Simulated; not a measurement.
Method: frozen-core CCSDT(Q)/6-31g // PBE0-D3(BJ)/def2-TZVP.

Input:
```yaml
crystal:
  periodic: [false, false, false]
  atoms:
    - { symbol: O, position_ang: [1.701245, 0.795744, -0.676254] }
    - { symbol: C, position_ang: [1.967918, -0.118239, 0.075956] }
    - { symbol: Si, position_ang: [0.470545, -1.000452, 0.825558] }
    - { symbol: Si, position_ang: [-1.471397, 0.029487, -0.001275] }
    - { symbol: H, position_ang: [3.017176, -0.396459, 0.290973] }
    - { symbol: H, position_ang: [-2.632297, -0.683207, 0.593708] }
    - { symbol: H, position_ang: [-1.53498, -0.085697, -1.481348] }
    - { symbol: H, position_ang: [-1.518211, 1.458823, 0.402318] }
basis:
  gaussian: { orbitals: "6-31g" }
correlation:
  method: ccsdt_q
magnetization:
  spin_polarized: true
  initial_magnetization: 2
```

Output:

```
WARN dft: RAYON_NUM_THREADS=2 ignored (pool sized by the plan → 2); use --threads N
Functional definition: HF
1143 factors; integrals over basis functions are off by at most 1.6e-7 eV
mean field evaluation 1: about -18844.9734 eV, gradient 2.2e1 eV
mean field evaluation 2: about -18844.9885 eV, gradient 2.2e1 eV
mean field evaluation 4: about -18848.1194 eV, gradient 3.2e0 eV
mean field evaluation 8: about -18848.7868 eV, gradient 5.6e-1 eV
mean field evaluation 16: about -18848.8222 eV, gradient 2.2e-4 eV
mean field evaluation 32: about -18845.7980 eV, gradient 3.2e0 eV
mean field evaluation 64: about -18844.6023 eV, gradient 7.2e0 eV
mean field evaluation 96: about -18844.2742 eV, gradient 2.0e-3 eV
mean field evaluation 128: about -18846.2963 eV, gradient 7.9e-2 eV
mean field -18848.82216515 eV, -692.6814383787 hartree, gradient 2.7e-6 eV, S^2 2.154227; 1 other end points of the search recorded, 0 dependent functions left out
determinant -18848.82216515 eV, -692.6814383787 hartree, with singles and doubles -18857.81549019 eV, -693.0119369782 hartree
determinant -18845.59785205 eV, -692.5629470578 hartree, with singles and doubles -18855.27229991 eV, -692.9184764589 hartree
12 core orbitals not correlated
reference -18848.82216515 eV, -692.6814383787 hartree; 12, 10 occupied and 28, 30 virtual orbitals, 1143 factors
second order -7.70696413 eV of doubles, -0.00000000 eV of singles
cycle   1  -8.18864717 eV  change   -4.8e-1 eV  update   1.3e-1
cycle   2  -8.78585462 eV  change   -6.0e-1 eV  update   6.5e-2
cycle   3  -9.21620762 eV  change   -4.3e-1 eV  update   5.0e-2
cycle   4  -9.26985732 eV  change   -5.4e-2 eV  update   2.5e-2
cycle   5  -9.28940000 eV  change   -2.0e-2 eV  update   1.8e-2
cycle   6  -9.29791869 eV  change   -8.5e-3 eV  update   8.9e-3
cycle   7  -9.30383824 eV  change   -5.9e-3 eV  update   6.7e-3
cycle   8  -9.30860373 eV  change   -4.8e-3 eV  update   4.5e-3
cycle   9  -9.31146916 eV  change   -2.9e-3 eV  update   2.7e-3
cycle  10  -9.31243441 eV  change   -9.7e-4 eV  update   1.4e-3
cycle  11  -9.31192407 eV  change    5.1e-4 eV  update   8.0e-4
cycle  12  -9.31198030 eV  change   -5.6e-5 eV  update   4.9e-4
cycle  13  -9.31216377 eV  change   -1.8e-4 eV  update   2.3e-4
cycle  14  -9.31233035 eV  change   -1.7e-4 eV  update   1.2e-4
cycle  15  -9.31244441 eV  change   -1.1e-4 eV  update   5.9e-5
cycle  16  -9.31251660 eV  change   -7.2e-5 eV  update   3.5e-5
cycle  17  -9.31256511 eV  change   -4.9e-5 eV  update   2.1e-5
cycle  18  -9.31258538 eV  change   -2.0e-5 eV  update   9.7e-6
cycle  19  -9.31260345 eV  change   -1.8e-5 eV  update   6.4e-6
cycle  20  -9.31260895 eV  change   -5.5e-6 eV  update   3.3e-6
cycle  21  -9.31261107 eV  change   -2.1e-6 eV  update   1.6e-6
perturbative correction -0.03595852 eV, -0.0013214514 hartree
Total energy: -18858.17073475 eV, -693.0249919747 hartree
```
